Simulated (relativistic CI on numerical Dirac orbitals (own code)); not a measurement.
## Electric-dipole transitions in At LXXXI

Method of calculation: Dirac-Coulomb-Breit CI, separate exchange-only KLI orbitals for each configuration, model QED, unscaled Slater integrals (own radial code, finite nucleus).

Configurations in the expansion (outside the closed core 1s2): 2s2.2p, 2s.2p2, 2p3, 2s2.3s, 2p2.3s, 2p2.3p, 2s2.3p, 2p2.3d, 2s2.3d, 2s.2p.3s, 2s.2p.3p, 2s.2p.3d, 2s2.4s, 2s2.4p, 2s2.4d, 2s2.4f. Levels of other configurations are missing.

| λ vac (Å) | Lower | Upper | A (s⁻¹) | gf | Branching (%) |
| --- | --- | --- | --- | --- | --- |
| 0.7840 | 2s.2p2 4P_3/2 [4] | 2s.2p.3d 4D°_3/2 [65] | 2.22e+15 | 8.20e-01 | 64.7 |
| 0.7842 | 2s2.2p 2P°_1/2 [1] | 2s2.3d 2D_3/2 [27] | 2.85e+15 | 1.05e+00 | 85.3 |
| 0.7853 | 2s.2p2 2D_3/2 [7] | 2s.2p.3d 2F°_5/2 [72] | 2.81e+15 | 1.56e+00 | 92.0 |
| 0.7860 | 2s.2p2 2D_5/2 [5] | 2s.2p.3d 2F°_7/2 [66] | 2.89e+15 | 2.14e+00 | 96.8 |
| 0.7865 | 2s.2p2 2D_5/2 [5] | 2s.2p.3d 4D°_5/2 [64] | 1.49e+15 | 8.31e-01 | 47.3 |
| 0.7873 | 2p3 2D°_5/2 [13] | 2p2.3d 2F_7/2 [122] | 2.86e+15 | 2.13e+00 | 96.6 |
| 0.7877 | 2s.2p2 4P_1/2 [2] | 2s.2p.3d 4D°_1/2 [36] | 3.61e+15 | 6.72e-01 | 88.7 |
| 0.7879 | 2s.2p2 4P_1/2 [2] | 2s.2p.3d 2P°_3/2 [35] | 3.43e+15 | 1.28e+00 | 87.1 |
| 0.7899 | 2p3 2P°_3/2 [8] | 2p2.3d 2D_3/2 [94] | 3.22e+15 | 1.20e+00 | 82.5 |
| 0.7902 | 2p3 2P°_3/2 [8] | 2p2.3d 2D_5/2 [93] | 3.63e+15 | 2.04e+00 | 94.0 |
| 0.9366 | 2s2.2p 2P°_3/2 [3] | 2s2.3d 2D_5/2 [32] | 1.91e+15 | 1.51e+00 | 99.6 |
| 0.9377 | 2s.2p2 4P_5/2 [9] | 2s.2p.3d 4D°_7/2 [76] | 3.77e+15 | 3.98e+00 | 99.5 |
| 0.9382 | 2s.2p2 4P_5/2 [9] | 2s.2p.3d 2D°_5/2 [75] | 2.14e+15 | 1.69e+00 | 84.3 |
| 0.9383 | 2s2.2p 2P°_3/2 [3] | 2s2.3d 2D_5/2 [29] | 9.64e+14 | 7.64e-01 | 99.1 |
| 0.9384 | 2p3 2P°_3/2 [15] | 2p2.3d 2D_5/2 [132] | 2.13e+15 | 1.69e+00 | 95.0 |
| 0.9385 | 2s.2p2 4P_3/2 [4] | 2s.2p.3d 4P°_5/2 [37] | 2.54e+15 | 2.01e+00 | 88.3 |
| 0.9389 | 2s.2p2 2P_3/2 [11] | 2s.2p.3d 2D°_5/2 [87] | 2.78e+15 | 2.20e+00 | 89.7 |
| 0.9391 | 2s.2p2 2D_5/2 [5] | 2s.2p.3d 2F°_7/2 [38] | 2.83e+15 | 2.99e+00 | 100.0 |
| 0.9413 | 2p3 4S°_3/2 [12] | 2p2.3d 2D_5/2 [100] | 2.89e+15 | 2.31e+00 | 68.4 |
| 0.9419 | 2p3 2P°_3/2 [15] | 2p2.3d 2P_3/2 [131] | 4.15e+15 | 2.21e+00 | 97.0 |
| 0.9420 | 2p3 2P°_3/2 [15] | 2p2.3d 2D_5/2 [130] | 3.51e+15 | 2.80e+00 | 96.9 |
| 0.9424 | 2p3 2D°_5/2 [13] | 2p2.3d 2F_7/2 [101] | 4.50e+15 | 4.80e+00 | 98.6 |
| 0.9427 | 2p3 4S°_3/2 [12] | 2p2.3d 2F_5/2 [99] | 1.59e+15 | 1.27e+00 | 60.8 |
| 0.9447 | 2s.2p2 2P_1/2 [6] | 2s.2p.3d 2P°_3/2 [40] | 2.06e+15 | 1.10e+00 | 74.8 |
| 0.9448 | 2s.2p2 2D_3/2 [7] | 2s.2p.3d 2F°_5/2 [39] | 2.21e+15 | 1.78e+00 | 77.9 |
| 0.9449 | 2p3 2P°_3/2 [8] | 2p2.3d 2D_5/2 [43] | 2.79e+15 | 2.24e+00 | 99.0 |
| 0.9467 | 2p3 2P°_1/2 [14] | 2p2.3d 2D_3/2 [102] | 2.71e+15 | 1.46e+00 | 86.8 |
| 2.6826 | 2s2.3d 2D_3/2 [27] | 2s2.4f 2F°_5/2 [109] | 5.89e+14 | 3.81e+00 | 89.7 |
| 2.7898 | 2s2.3d 2D_5/2 [32] | 2s2.4f 2F°_7/2 [110] | 3.96e+14 | 3.70e+00 | 63.2 |
| 3.8833 | 2s2.2p 2P°_3/2 [3] | 2s.2p2 2P_3/2 [11] | 7.66e+13 | 6.93e-01 | 99.1 |

Terms are leading LS components. Brackets give the number of a level in order of energy, since labels repeat. The list gives strong lines, with weight on those to low levels, without lines whose two gauges differ by over a factor of 2.5. Levels whose partners in the same complex of configurations lie outside the list can be far off, and so can their lines. Rates are taken at the computed energies, electric ones in the length gauge.

At this charge energies of transitions that change n are usually good to better than 1 %, and those within a shell (Δn = 0) to a few per cent.

LS names give the leading component of a level, which can be under half, so a name can repeat, a term be missing and a line seem to break the LS rules.

Timing: the run behind this needed 0.83 s of wall time on one thread (processor not recorded).
